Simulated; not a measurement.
Reactions of `BC=C(C)O`.

Isolated molecules relaxed with PBE0-D4/def2-TZVP; ΔE leaves out vibrations. CCSD(T)/CBS adds triple-zeta CCSD(T) − MP2 to the extrapolated MP2 energy (def2 sets, frozen cores). This one scheme is used for every species. Double bonds are as drawn, so ΔE can hold a change between cis and trans. DFT in def2-TZVPP. B3LYP here is the variant with VWN-RPA as its local correlation; programs differ in this. Triplets are unrestricted, without spin–orbit coupling. For Ga outer-core shells are correlated without core-valence functions, which leaves a few kJ/mol of doubt a bond. Scalar relativity is left out up to krypton. One conformer a species, not always the lowest.

```csv
reaction,B3LYP-D4 (kcal/mol),CCSD(T)/CBS(def2) (kcal/mol)
`B/C=C(\C)O` + CH₃OH → `B/C=C(/O)OC` + CH₄,0.5,3.1
`B/C=C(\C)O` → `BCC(C)=O`,-0.8,-1.7
`B/C=C(\C)O` + H–F → `B/C=C(/O)F` + CH₄,2.3,6.5
`B/C=C(\C)O` → `CB(C)C=O`,-9.0,-9.1
`B/C=C(\C)O` + H–F → `B/C=C(/C)F` + H₂O,4.2,4.8
`B/C=C(\C)O` → `[CH2]` (triplet) + `B/C=C/O`,105.0,106.8
`B/C=C(\C)O` + H₂ → `B/C=C/C` + H₂O,-11.1,-14.2
`B/C=C(\C)O` + `C[NH][GaH2]` → `BNC` + `C/C(O)=[CH]/[GaH2]`,-17.5,-18.1
`B/C=C(\C)O` + `N#CO` → `BOC#N` + `C=C(C)O`,-18.7,-19.9
`B/C=C(\C)O` → `CB/C=C/O`,-5.4,-5.6
```

Largest T1 diagnostic: 0.016, for `BOC#N`.

Wall-clock times of runs on species here (2 to 13 atoms): PBE0-D4/def2-TZVPP single point (21 runs), 0.05 to 11 s each; PBE0-D4/def2-TZVP vibrational analysis (17 runs), 0.15 s to 5.3 min each. They ran on 2 to 4 threads of various AMD EPYC, Arm Neoverse and Intel Xeon processors (where recorded). Some hosts were shared, so the times are rough. The program was a development build.
